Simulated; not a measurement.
Results of a calculation; reference values are marked as such.
All-electron atom: the indium ion In4+ in [Ar] 3d10 4s1 4p6 4d10 (not the ground configuration). Level of theory: scalar-relativistic Kohn-Sham, PBE, spin-polarised, spherical densities, finite nucleus; open shells are filled with parallel spins first (spin-orbit coupling, left out, can overturn this in heavy ions); Fermi nuclear charge, rms radius 4.6156 fm (a radial shooting solver on a logarithmic mesh with Libxc functionals).

Radial electron density D(r) = 4 pi r^2 rho(r):

r (bohr),D(r) (e/bohr),spin D(r)
0.001717,3.711,0.00710
0.002236,5.774,0.0110
0.002888,8.735,0.0166
0.003761,13.13,0.0247
0.004858,19.01,0.0353
0.006326,26.96,0.0490
0.008237,36.62,0.0643
0.01064,46.77,0.0775
0.01385,56.21,0.0837
0.0179,61.99,0.0758
0.0233,62.52,0.0496
0.0301,58.47,0.0159
0.0392,54.50,0.00349
0.05104,57.75,0.0544
0.06593,69.18,0.162
0.08585,79.66,0.232
0.1109,75.96,0.147
0.1444,61.06,0.0158
0.1865,55.43,0.171
0.2429,63.58,0.519
0.3163,61.06,0.368
0.4086,38.69,-0.00746
0.532,20.31,0.583
0.6872,19.90,1.62
0.8948,20.87,1.50
1.156,14.01,0.604
1.505,5.807,0.0706
1.96,1.521,-0.0187
2.532,0.2515,-0.00756
3.297,0.01926,-0.000911

D(r) has 4 maxima, at r = 0.0208, 0.0923, 0.272, 0.819 bohr, and minima at 0.0411, 0.178, 0.600 bohr, inside which lie 2.01, 11.18, 29.06 electrons.

Run time: the run behind this took 0.17 s of wall time on one thread (processor not recorded).
